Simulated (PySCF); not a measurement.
**Correlation energy of Po (polonium, neutral)**

[Xe] 4f14 5d10 6s2 6p3 7s1, high-spin 5S determinant (an excited configuration). All numbers are calculated (PySCF 2.14, scalar relativity by spin-free X2C-1e, in aug-cc-pwCVTZ-DK3). Frozen: [Xe] 4f14 5d10; 6 electrons correlated.

MP2 pair energies summed by pair of shells (mhartree):

```
 pair  energy  share (%)
6s-6p  -35.35       52.9
6p-6p  -11.63       17.4
6p-7s   -8.20       12.3
6s-6s   -7.75       11.6
6s-7s   -3.86        5.8
```

Total MP2 correlation energy: -66.80 mhartree.

Same-spin part -23.42 and opposite-spin part -43.38 mhartree; SCS-MP2 scales them by 1/3 and 6/5 to -59.86 mhartree.

Spin-orbit coupling is strong in this species, so the high-spin LS determinant is a model state.
